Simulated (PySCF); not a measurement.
## Spin-state energies of [Mn(CN)5]2-

[Mn(CN)5]2- holds Mn(III), d4, at total charge -2. The structure is a PBE0-D3(BJ)/def2-SVP, IEF-PCM water geometry optimised for multiplicity 5; coordination trigonal bipyramidal, point group D3h, metal–donor distances 2.01–2.07 Å.

The d shell alone is too small an active space for [Mn(CN)5]2- (an active orbital has only 0.68 squared overlap with the free ion's shell): its levels, fitted parameters, g values and moments show what this model gives and aren't sound predictions.

```
11

Mn    0.000    0.000    0.000
C     0.000    0.000    2.006
N     0.000    0.000    3.171
C     0.000    0.000   -2.006
N     0.000    0.000   -3.171
C     2.072    0.000    0.000
N     3.238    0.000    0.000
C    -1.036    1.794    0.000
N    -1.619    2.804    0.000
C    -1.036   -1.794    0.000
N    -1.619   -2.804    0.000
```

Method (PySCF 2.14, density fitting): CASSCF(4,5) with orbitals averaged over all microstates of the shell, strongly contracted NEVPT2 on the averaged canonical orbitals; basis x2c-TZVPall on the metal, x2c-SVPall elsewhere; spin-free X2C; IEF-PCM water; spin-orbit coupling by state interaction with the mean-field operator over all roots.

The unrestricted Kohn–Sham energies use the same basis, Hamiltonian, solvent and geometry. All energies are vertical, in cm⁻¹ above the lowest state with 2S+1 = 5; a negative value means that the lower spin is more stable. A dash marks a spin without a sound unrestricted solution.

```json
{"method": "BP86", "2S+1 = 3": "8995", "2S+1 = 1": "–"}
{"method": "TPSSh", "2S+1 = 3": "11404", "2S+1 = 1": "–"}
{"method": "B3LYP", "2S+1 = 3": "12140", "2S+1 = 1": "–"}
{"method": "PBE0", "2S+1 = 3": "14328", "2S+1 = 1": "–"}
```

(1) What do CASSCF and NEVPT2 in the d shell give?

(2) How does exact exchange act on the 2S+1 = 3 state?

The functionals differ in more than their exact exchange.

The active space of the d orbitals alone lacks metal–ligand bonding pairs, which usually tilts NEVPT2 towards high spin.

Results:

(1) 
| method | 2S+1 = 3 | 2S+1 = 1 |
| --- | --- | --- |
| CASSCF | 18519 | 28235 |
| NEVPT2 | 15251 | 22963 |

(2) From BP86 (0 % exact exchange) to PBE0 (25 %) it moves by +5333 cm⁻¹ against the high-spin state, so more exact exchange favours high spin, the usual trend.

Cost: 5 timed runs behind this (inputs of 11 atoms) needed 23 s to 2.5 min of wall time each (median 80 s), on one thread of Arm Neoverse V2. The hosts were shared, so the times are rough.
